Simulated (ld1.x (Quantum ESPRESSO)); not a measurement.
# LDA (PZ) RRKJ dataset for Pb, scalar-relativistic all-electron reference.

```
Element                 : lead
Generator               : ld1.x (Quantum ESPRESSO) 7.5
Type                    : norm-conserving RRKJ (Kleinman–Bylander form)
Functional              : LDA (PZ)
Relativity              : scalar-relativistic
Frozen core             : [Xe] 4f14 5d10
Valence charge          : 4
Reference configuration : 6s2 6p2
Partial waves           : 6s (bound): rc 1.55 bohr; 6d channel at -0.1 Ry: rc 1.95 bohr; 6p (bound): rc 1.95 bohr
Local potential         : the p channel
Core correction         : Bessel-smoothed model core inside 1.35 bohr
rho0                    : 0.001
```

All-electron outer shells of the reference configuration (LDA (PZ), scalar-relativistic, ld1.x):

| shell | level (eV) | outermost node (bohr) | outermost maximum (bohr) |
| --- | --- | --- | --- |
| 5p | -85.96 | 0.49 | 0.88 |
| 5d | -21.29 | 0.52 | 1.07 |
| 6s | -12.32 | 1.01 | 1.95 |
| 6p | -3.71 | 1.18 | 2.63 |

**Question.** Is a potential produced?

**Answer.** No. ld1.x (Quantum ESPRESSO) 7.5 stopped with "compute_chi: n is too large": the Bessel-function wave could not be built (negative determinant in compute_phi), and the routine for χ then failed on it.

Time and hardware: the calculation behind this lasted 0.14 s of wall time on one thread (processor not recorded).
